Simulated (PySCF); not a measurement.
## Assignment exercise: C5H8O2Si

Geometry:
```tsv
atom	x (Å)	y (Å)	z (Å)
C1	2.561	-0.284	0.178
C2	1.279	-0.522	-0.052
O3	0.569	0.117	-1.041
C4	-0.022	1.351	-0.671
C5	-1.355	1.222	0.010
C6	-1.896	0.077	0.404
Si7	-1.040	-1.599	0.280
O8	0.564	-1.424	0.631
H9	3.090	-0.830	0.934
H10	3.096	0.443	-0.402
H11	0.666	1.926	-0.033
H12	-0.152	1.905	-1.609
H13	-1.860	2.173	0.140
H14	-2.878	0.112	0.854
H15	-1.229	-2.203	-1.038
H16	-1.400	-2.455	1.403
```

Computational details: structure optimised with GFN2-xTB, shielding tensors at PBE0/pcSseg-1 (GIAO), in PySCF 2.14.0 with density-fitted response routines (relativity neglected, averaged over atoms made equivalent by symmetry, fast rotation or ring inversion, single conformer, in vacuum).

Shifts are taken against calculated references (same method and geometry level): 13C (σref 186.93), 1H (σref 31.72) against TMS.

(1) Assign these signals to the numbered atoms. 13C{1H} NMR (computed): δ 174.4 (C), 158.2 (CH), 128.7 (CH), 84.2 (CH2), 77.7 (CH2).

(2) Assign these signals to the numbered atoms. 1H NMR (500 MHz, computed): δ 6.79 (m, 1H), 6.01 (m, 1H), 5.17 (m, 2H), 4.81 (m, 2H), 4.06 (m, 1H), 3.95 (m, 1H).

## Answers

(1) 
```tsv
δ (ppm)	atoms	environment	reason
174.4	C2	alkene carbon bearing oxygen	an sp2 carbon further deshielded by the attached heteroatom
158.2	C5	alkene CH	an sp2 carbon of a C=C bond
128.7	C6	alkene CH	–
84.2	C4	allylic sp3 CH2 bonded to O	pulled downfield by the heteroatom
77.7	C1	β carbon of an enol-ether or enamine type C=C	the O or N lone pair pushes π density onto this β carbon and shields it
```

(2) 
6.79 → H13, hydrogen on an alkene CH: olefinic region
6.01 → H14, hydrogen on an alkene CH
5.17 → H15/H16, hydrogen on a silicon bonded to C, O, in a 7-membered ring
4.81 → H11/H12, hydrogen on an allylic sp3 CH2 bonded to O: its carbon carries O, which withdraws density
4.06 → H9, hydrogen on a β carbon of an enol-ether or enamine type C=C: lone-pair donation from O or N shields it, upfield of ordinary alkene protons
3.95 → H10, hydrogen on a β carbon of an enol-ether or enamine type C=C

H9 and H10 lie closer than the usual error of such a calculation, so a measured spectrum could show them in the other order.

Shifts are as computed. Against solution values, carbons near 30 ppm lie about +3 ppm off and those near 130 ppm about +5 ppm. Of 1211 compounds with measured shifts, 218 miss one by over three times the rms of a fit or turn the order of signals round; such compounds aren't used in these exercises. No couplings were computed; multiplicities are counted from neighbouring protons, with m where these are inequivalent, close in shift, in a saturated or five-membered ring or joined by F or P, and br s for small geminal =CH2 splittings.

The PBE0/pcSseg-1 NMR shielding run behind this (16 atoms in its input) needed 61 s of wall time on one thread of Arm Neoverse N1, with a peak memory of 0.83 GiB. The host was shared with other jobs, which can slow a run.
